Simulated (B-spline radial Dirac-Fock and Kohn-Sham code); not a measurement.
# Core and valence levels of Hs³⁺

System: Hs³⁺ in the configuration [Rn] 5f14 6d4 7s1 (predicted ground configuration); nuclear rms radius 5.9666 fm (A = 269).

Input file task.json (cfg lists n, l and occupation; rrms is the nuclear radius in fm):

```json
{"items": [{
  "Z": 108,
  "q": 3,
  "cfg": [[1, 0, 2], [2, 0, 2], [2, 1, 6], [3, 0, 2], [3, 1, 6], [3, 2, 10], [4, 0, 2], [4, 1, 6], [4, 2, 10], [4, 3, 14], [5, 0, 2], [5, 1, 6], [5, 2, 10], [5, 3, 14], [6, 0, 2], [6, 1, 6], [6, 2, 4], [7, 0, 1]],
  "A": 269,
  "rrms": 5.9666,
  "do": ["binding"]
}]}
```

Launch: `python xray_run.py task.json out`

Model: multi-electron Dirac-Fock with separately optimised hole states, Breit and Lamb-shift corrections added in first order. Program: a B-spline atomic structure program. The model has no electron correlation. Energies are counted from the vacuum level. Subshells whose hole state is unreliable or did not converge are left out.

All terms are in eV, carry their sign (relaxation lowers the binding energy) and add up to the binding energy; ⟨r⟩ is the mean radius of the orbital in the initial state.

```
  subshell  −ε (Koopmans)  relaxation    Gaunt  retardation  self-energy  vacuum polarisation  binding energy  ⟨r⟩ (bohr)
    K (1s)       174514.2     -124.72  -949.87        92.08      -684.14               223.42        173071.0       0.011
   L1 (2s)        35082.1      -74.31  -128.01        10.78      -126.98                41.47         34805.0       0.043
L2 (2p1/2)        34039.8      -81.84  -211.75        16.30       -24.20                 8.98         33747.3       0.034
L3 (2p3/2)        25201.5      -71.14  -119.23        31.37       -11.52                -1.10         25029.8       0.047
   M1 (3s)         9424.1      -43.51   -27.52         2.55       -29.54                 9.97          9336.1       0.114
M2 (3p1/2)         8935.9      -45.69   -44.24         2.61        -6.45                 2.42          8844.6       0.106
M3 (3p3/2)         6801.1      -39.83   -24.26         6.73        -3.34                -0.36          6740.0       0.128
M4 (3d3/2)         6054.2      -44.29   -19.01         2.01         1.53                -0.40          5994.0       0.110
M5 (3d5/2)         5675.0      -42.57   -13.51         2.18         0.65                -0.36          5621.4       0.116
   N1 (4s)         2707.1      -22.25    -7.01         0.66        -8.32                 2.84          2673.0       0.245
N2 (4p1/2)         2472.9      -22.66   -11.30         0.61        -1.67                 0.67          2438.5       0.241
N3 (4p3/2)         1867.9      -19.55    -5.52         1.74        -0.83                -0.13          1843.6       0.281
N4 (4d3/2)         1504.7      -20.22    -3.56         0.31         0.48                -0.13          1481.6       0.273
N5 (4d5/2)         1402.7      -19.40    -2.16         0.37         0.25                -0.12          1381.7       0.285
N6 (4f5/2)          925.6      -20.94    -0.41        -0.13         0.49                -0.10           904.6       0.265
N7 (4f7/2)          896.5      -20.50     0.24        -0.11         0.39                -0.10           876.4       0.270
   O1 (5s)          715.9      -10.10    -1.77         0.15        -2.34                 0.80           702.6       0.491
O2 (5p1/2)          612.4       -9.80    -2.81         0.12        -0.41                 0.18           599.6       0.502
O3 (5p3/2)          446.5       -7.94    -1.18         0.44        -0.18                -0.05           437.5       0.583
O4 (5d3/2)          294.0       -7.27    -0.55         0.04         0.16                -0.04           286.3       0.625
O5 (5d5/2)          269.4       -6.79    -0.22         0.06         0.10                -0.04           262.5       0.651
O6 (5f5/2)          90.11       -5.22     0.18        -0.05         0.11                -0.02           85.10       0.787
O7 (5f7/2)          85.40       -4.99     0.28        -0.05         0.09                -0.02           80.71       0.807
P2 (6p1/2)          115.3       -2.42    -0.51         0.01        -0.07                 0.03           112.3       1.114
P3 (6p3/2)          81.68       -1.52    -0.16         0.07        -0.01                -0.01           80.04       1.344
 P4,5 (6d)          39.19       -0.72     0.00         0.00         0.03                -0.01           38.49       1.838
   Q1 (7s)          36.41       -0.25    -0.05         0.00        -0.09                 0.03           36.05       2.431
```

For the deepest level, K (1s), the Breit terms make up -0.496 % of the binding energy, QED -0.266 % and orbital relaxation -0.072 %.

Going to the tabulated ground configuration of the next ion removes an electron from Q1 (7s), computed at 36.05 eV. NIST lists 37.7 ± 0.5 eV as the ionisation energy of this species (semi-empirical), +1.65 eV from the computed value. Where a p, d or f shell is open in either ion the computed value averages over both j values and all terms, while the table refers to the lowest levels; that difference holds spin-orbit splitting (largest in heavy or highly charged ions), term energies where several electrons share open shells, and correlation, and it can reach 10 % or more.
